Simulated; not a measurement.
The numbers below are computed, except where a source is named.
Species: Ac14+. Configuration: [Xe] 4f14 5d7 (the NIST ground configuration).

Level of theory: scalar-relativistic Kohn-Sham, BLYP, spin-polarised, spherical densities, finite nucleus; open shells are filled with parallel spins first (spin-orbit coupling, left out, can overturn this in heavy ions); Fermi nuclear charge, rms radius 5.6697 fm (a radial shooting solver on a logarithmic mesh with Libxc functionals).

Energy parts (eV):
| part | energy |
|---|---|
| total | -697548.32 |
| kinetic | 809083.57 |
| electron-nucleus | -1738120.63 |
| Hartree | 243388.21 |
| exchange-correlation | -11899.48 |

Orbitals (lengths in bohr, moments of r in powers of bohr; r(90%) holds 90 % of the orbital's charge):
| orbital | occ. | eigenvalue (eV) | r(90%) |
|---|---|---|---|
| 1s up | 1 | -107242.2 | 0.0264 |
| 1s down | 1 | -107242.2 | 0.0264 |
| 2s up | 1 | -19997.68 | 0.0939 |
| 2s down | 1 | -19997.06 | 0.0939 |
| 2p up | 3 | -16843.11 | 0.0909 |
| 2p down | 3 | -16842.58 | 0.0909 |
| 3s up | 1 | -5165.499 | 0.228 |
| 3s down | 1 | -5165.233 | 0.228 |
| 3p up | 3 | -4281.492 | 0.237 |
| 3p down | 3 | -4281.201 | 0.237 |
| 3d up | 5 | -3472.933 | 0.223 |
| 3d down | 5 | -3472.464 | 0.223 |
| 4s up | 1 | -1459.770 | 0.483 |
| 4s down | 1 | -1459.183 | 0.483 |
| 4p up | 3 | -1170.053 | 0.523 |
| 4p down | 3 | -1169.502 | 0.523 |
| 4d up | 5 | -864.5311 | 0.557 |
| 4d down | 5 | -863.8856 | 0.557 |
| 4f up | 7 | -535.8856 | 0.586 |
| 4f down | 7 | -535.1636 | 0.584 |
| 5s up | 1 | -490.0832 | 0.988 |
| 5s down | 1 | -487.1287 | 0.986 |
| 5p up | 3 | -399.5122 | 1.10 |
| 5p down | 3 | -396.1346 | 1.10 |
| 5d up | 5 | -298.4497 | 1.27 |
| 5d down | 2 | -294.9215 | 1.28 |
| 6s up | 0 | -229.9219 | 1.85 |
| 6s down | 0 | -227.9033 | 1.86 |
| 6p up | 0 | -197.6518 | 2.06 |
| 6p down | 0 | -196.1391 | 2.07 |

The highest occupied level is 5d down at -294.92 eV. For comparison, the ionisation energy in NIST's Atomic Spectra Database is 305 eV (theoretical). In exact Kohn-Sham theory the highest level is minus the ionisation energy, but local and semilocal functionals leave it too shallow, through self-interaction and a potential that decays too fast; potentials with the right tail come closer. Spin moment in Bohr magnetons: 3.

Time and hardware: the run behind this took 0.27 s of wall time on one thread (processor not recorded).
